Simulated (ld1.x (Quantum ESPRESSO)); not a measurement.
# In: excitation energies, all-electron against PAW

```
Element                 : In
Generator               : ld1.x (Quantum ESPRESSO) 7.5
Type                    : PAW
Functional              : PBEsol
Relativity              : scalar-relativistic
Frozen core             : [Ar] 3d10
Valence charge          : 21
Reference configuration : 4s2 4p6 4d10 5s1 5p2
Partial waves           : 4s (bound): rcut 1.10, rcutus 1.35 bohr; 5s (bound): rcut 1.10, rcutus 1.35 bohr; 4p (bound): rcut 1.50, rcutus 1.60 bohr; 5p (bound): rcut 1.50, rcutus 1.60 bohr; 4d (bound): rcut 1.40, rcutus 1.85 bohr; 4d channel at 0.35 Ry: rcut 1.40, rcutus 1.85 bohr
Local potential         : all-electron potential smoothed inside 1.75 bohr (lloc = -1)
Core correction         : Bessel-smoothed model core inside 1.35 bohr
Augmentation charge     : PSQ, inside the norm-conserving radii
```

Energies are relative to the spin-unpolarised reference configuration 4s2 4p6 4d10 5s1 5p2; without spin polarisation the order of configurations can differ from experiment. Not all tests gave a result: test run stopped at test 6 of 7 (negative rho). The frozen-core shift is the all-electron ΔE with the core orbitals held at their reference shape minus the fully relaxed ΔE.

Its overlap operator is not positive definite in a basis up to 400 Ry (lowest eigenvalue s -0.14), so the file is unfit for use: the generalised eigenproblem breaks down once the basis is large enough, and its test numbers describe a broken file.

```csv
valence configuration,charge,ΔE all-electron (eV),error AE − PS (meV),frozen-core shift (meV)
4s2 4p6 4d10 5s2 5p1,0,-5.877,+23,-0.7
4s2 4p6 4d10 5s2 5p0,+1,-0.516,+82,+0.5
4s2 4p6 4d10 5s1 5p0,+2,18.761,+77,+3.4
4s2 4p6 4d9 5s0 5p0,+4,103.394,+99,+8.3
4s2 4p6 4d10 5s2 5p0.5,+0.5,-3.936,+40,-0.2
```

Levels in the configuration 4s2 4p6 4d10 5s2 5p0:

```csv
level,all-electron (eV),pseudo (eV)
4s,-127.001,-127.050
4p,-85.519,-85.580
4d,-26.073,-26.055
5s,-14.984,-14.987
```

ld1.x printed “convergence not achieved” for 3 of the counted tests; their residual had stalled under 1e-8, short of the target of 1e-14. A variational frozen-core shift is positive and of second order in the change. This column holds negative values, so the frozen-core run of ld1.x carries numerical noise or an error of first order here, and the column gives no more than the rough size of the effect.

The ghost test of this file was not conclusive.

Run time: the calculation behind this took 16 s (wall time) on one thread (processor not recorded).
